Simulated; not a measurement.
The numbers below are computed, except where a source is named.
Task: Ds, configuration [Rn] 5f14 6d8.5 7s1 7p0.5 (fractional occupations, a model configuration). Code: a radial shooting solver on a logarithmic mesh with Libxc functionals. Model: Dirac Kohn-Sham, exchange-only LDA, spin-unpolarised, spherical densities, finite nucleus; open shells are shared between the two j in proportion to 2j + 1; Fermi nuclear charge, rms radius 6.05 fm (estimated from 0.836 A^(1/3) + 0.57 fm).

Spin-orbit splittings of the eigenvalues, e(l+1/2) - e(l-1/2), with zeta = 2 splitting/(2l+1) and mean radii in bohr:

shell  occ.  splitting (eV)  zeta (eV)  <r> j=l-1/2  <r> j=l+1/2
2p        6            9773       6516      0.03254      0.04557
3p        6            2352       1568       0.1021       0.1253
3d       10           411.7      164.7       0.1069       0.1133
4p        6           665.1      443.4       0.2324       0.2752
4d       10               ?          ?       0.2668       0.2783
4f       14           31.99      9.140       0.2578       0.2631
5p        6           188.2      125.5       0.4787       0.5641
5d       10           26.91      10.76       0.5997       0.6260
5f       14           5.365      1.533       0.7454       0.7642
6p        6           36.73      24.49        1.051        1.297
6d      8.5           2.493     0.9973        1.815        1.997
7p      0.5           1.772      1.182        3.583        5.687

Estimate the 4d splitting.

Result: 109.6 eV (zeta = 43.83 eV).

The calculation behind this took 0.31 s on one thread of Arm Neoverse N1. The host was shared with other jobs.
